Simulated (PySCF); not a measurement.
## Highest orbital energy against ionisation energy along the halogens

Calculated with PySCF 2.14, no spin-orbit coupling. Each cell gives −ε(HOMO) / ΔSCF in eV; NIST values include spin-orbit coupling, (s) semi-empirical, (t) theoretical.

| species | UHF | LDA | PBE | PBE0 | r2SCAN | NIST (lowest levels) |
| --- | --- | --- | --- | --- | --- | --- |
| F⁺ (aug-cc-pVQZ with one added diffuse shell each of s, p, d, f, g type, non-relativistic) | 35.659 / 33.395 | 26.186 / 35.279 | 26.462 / 35.428 | 29.041 / 35.258 | 27.054 / 35.116 | 34.971 |
| Cl⁺ (aug-cc-pV(Q+d)Z with one added diffuse shell each of s, p, d, f, g type, non-relativistic) | 23.659 / 22.597 | 18.350 / 23.984 | 18.374 / 23.850 | 19.956 / 23.845 | 18.719 / 23.807 | 23.814 |
| Br⁺ (aug-cc-pVQZ-PP with one added diffuse shell each of s, p, d, f, g type with ECP10MDF, ECP) | 21.086 / 20.230 | 16.556 / 21.572 | 16.455 / 21.301 | 17.867 / 21.327 | 16.856 / 21.409 | 21.591 |
| I⁺ (aug-cc-pVQZ-PP with one added diffuse shell each of s, p, d, f, g type with ECP28MDF, ECP) | 18.375 / 17.663 | 14.694 / 19.024 | 14.534 / 18.709 | 15.742 / 18.726 | 14.840 / 18.747 | 19.131 |
| At⁺ (aug-cc-pVQZ-PP with one added diffuse shell each of s, p, d, f, g type with ECP60MDF, ECP) | 17.298 / 16.641 | 13.953 / 18.063 | 13.750 / 17.720 | 14.881 / 17.721 | 14.007 / 17.673 | 17.88 ± 0.02 (s) |

Problem. How far is −ε(HOMO) from ΔSCF on average for each method, and why?

Solution. UHF 1.11 eV; LDA -5.64 eV; PBE -5.49 eV; PBE0 -3.88 eV; r2SCAN -5.06 eV. Hartree-Fock orbital energies lack relaxation and so exceed the ΔSCF value; semilocal functionals have convex E(N) from self-interaction, so their HOMO lies far too high; exact exchange moves hybrids part of the way back.

Run times: 5 of the runs behind this (PySCF) took 1 to 3.6 s of wall time each (median 2.2 s), on one thread of Arm Neoverse V2. The hosts were shared with other jobs. Work shared with other runs, such as the integrals, isn't counted.
